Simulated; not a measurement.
Kinetic energies: the exact non-interacting value of the Kohn-Sham orbitals and orbital-free approximations, in hartree. Species: Rf3+ [Rn] 5f14 7s1; Pd28+ [Ar]; Co4+ [Ar] 3d5; B3+ [He]; Li [He] 2s1. All-electron calculation, non-relativistic Kohn-Sham, exchange-only B88, spin-polarised, spherical densities, point nucleus. Program: a radial shooting solver on a logarithmic mesh with Libxc functionals. Every spin shell is full or empty, so the densities are truly spherical. Functionals are evaluated on that one density, not self-consistently.

functional         Rf3+    Pd28+     Co4+      B3+       Li
exact           34335.4  4401.84  1377.63  21.9700  7.42879
Thomas-Fermi      32883   4106.2   1288.3   19.956   6.6629
von Weizsacker    11124   2158.1   711.04   21.970   7.2302
TF + vW/9         34119   4346.0   1367.3   22.397   7.4663
TF + vW/5         35108   4537.8   1430.5   24.350   8.1090
LC94              34350   4378.5   1377.6   22.301   7.4500
APBEK             34355   4381.8   1378.9   22.273   7.4466
revAPBEK          34396   4392.4   1382.6   22.469   7.5106
Perdew 92         34122   4346.4   1367.5   22.402   7.4679

Timing: 5 timed runs behind this took 0.06 to 0.34 s of wall time each (median 0.1 s), on one thread (processor not recorded).
